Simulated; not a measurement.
Values are calculated unless marked as measured or tabulated.
Correlation energies from several functionals, in hartree. Species: At84+ 1s1; No2+ [Rn] 5f14; P4+ [Ne] 3s1; K+ [Ar]; Ra+ [Rn] 7s1. Code: a radial shooting solver on a logarithmic mesh with Libxc functionals. Model: non-relativistic Kohn-Sham, r2SCAN, spin-polarised, spherical densities, point nucleus; meta-GGA in the generalised Kohn-Sham scheme. Every spin shell is full or empty, so the densities are truly spherical. Functionals are evaluated on that one density, not self-consistently.

functional,At84+,No2+,P4+,K+,Ra+
PW92,-0.081112,-10.914,-0.93646,-1.4714,-9.1466
VWN5,-0.081029,-10.956,-0.94127,-1.4781,-9.1828
PZ,-0.082172,-10.927,-0.93361,-1.4689,-9.1574
Wigner,0,-5.4576,-0.55014,-0.93974,-4.6785
Chachiyo,-0.081015,-10.804,-0.92103,-1.4454,-9.0502
PBE,-0.0059730,-6.5866,-0.40765,-0.72571,-5.4062
PBEsol,-0.0085768,-7.3246,-0.48320,-0.84089,-6.0450
LYP,0,-5.6083,-0.46501,-0.77158,-4.7310
AM05,-0.070644,-10.342,-0.84571,-1.3386,-8.6312
OP (B88),0,-5.5391,-0.45206,-0.74935,-4.6414
TPSS,0,-6.5829,-0.40910,-0.73009,-5.4021
SCAN,0,-6.6421,-0.40505,-0.70875,-5.4345
r2SCAN,0,-6.6455,-0.40884,-0.71561,-5.4548
B95,0,-8.2396,-0.49701,-0.85044,-6.7353

Time and hardware: 5 timed runs behind this took 0.08 to 0.48 s of wall time each (median 0.19 s), on one thread (processor not recorded).
